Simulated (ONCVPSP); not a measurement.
Building the ONCV potential for Ca (Z = 20) (PBEsol, scalar-relativistic).

Input for ONCVPSP 4.0.1:

```
# ATOM AND REFERENCE CONFIGURATION
# atsym  z   nc   nv     iexc    psfile
  Ca 20.00    3    4  -116133      upf
#
#   n    l    f
    1    0    2.00
    2    0    2.00
    2    1    6.00
    3    0    2.00
    3    1    6.00
    3    2    1.00
    4    0    1.00
#
# PSEUDOPOTENTIAL AND OPTIMIZATION
# lmax
    2
#
#   l,   rc,      ep,       ncon, nbas, qcut
    0    0.40    0.00    4    8   29.60
    1    1.25    0.00    3    6    6.60
    2    3.45    0.00    4    8    3.80
#
# LOCAL POTENTIAL
# lloc, lpopt,  rc(5),   dvloc0
    4    5    0.30    3.00
#
# VANDERBILT-KLEINMAN-BYLANDER PROJECTORs
# l, nproj, debl
    0    2    0.40
    1    2    3.90
    2    2    3.00
#
# MODEL CORE CHARGE
# icmod, fcfact, rcfact
    0    0.00    0.00
#
# LOG DERIVATIVE ANALYSIS
# epsh1, epsh2, depsh
   -3.00    5.00    0.02
#
# OUTPUT GRID
# rlmax, drl
    6.00    0.01
#
# TEST CONFIGURATIONS
# ncnf
    4
# nvcnf
#   n    l    f
    4
    3    0    2.00
    3    1    6.00
    3    2    0.00
    4    0    2.00
#
    4
    3    0    2.00
    3    1    6.00
    3    2    0.00
    4    0    1.00
#
    4
    3    0    2.00
    3    1    6.00
    3    2    0.00
    4    0    0.00
#
    5
    3    0    2.00
    3    1    6.00
    3    2    0.00
    4    0    0.00
    4    1    1.00
#
```

Command:

```bash
oncvpsp.x < Ca.dat > Ca.out
```

The program printed (shortened: citation, most of the input echo, consistency checks and plot data are left out):

```
[... start of the log left out ...]
         0.01000     0.27211        4.83
         0.00100     0.02721        6.19
         0.00010     0.00272       12.08

Calculating optimized projector #   2

 for l=   2

    Fraction of norm inside rc  0.274864
    Optimizing pswf for qcut=   3.80 a_B^-1,  ecut=   7.22 Ha
    Residual kinetic energy error=  1.83D-02 Ha

    Energy error per electron        Cutoff
         Ha          eV             Ha
         0.01000     0.27211       10.28
         0.00100     0.02721       24.78
         0.00010     0.00272       30.64
         0.00001     0.00027       45.88

Construct Vanderbilt / Kleinmman-Bylander projectors

B matrix Hermiticity error, ll=   0
   1   2    5.6246E-05

  Orthonormal projector coefficients  1.0777E+02  1.7837E+01

B matrix Hermiticity error, ll=   1
   1   2   -3.3345E-04

  Orthonormal projector coefficients  1.6424E+01  1.1919E+00

B matrix Hermiticity error, ll=   2
   1   2   -5.9091E-05

  Orthonormal projector coefficients -2.6567E+00  1.9264E+00
oncvpsp: lschvkbb ERROR   1   0 100
```

The run stopped because the bound-state solver with the separable projectors failed.

The run took about 3.1 s on one core of a shared server CPU.
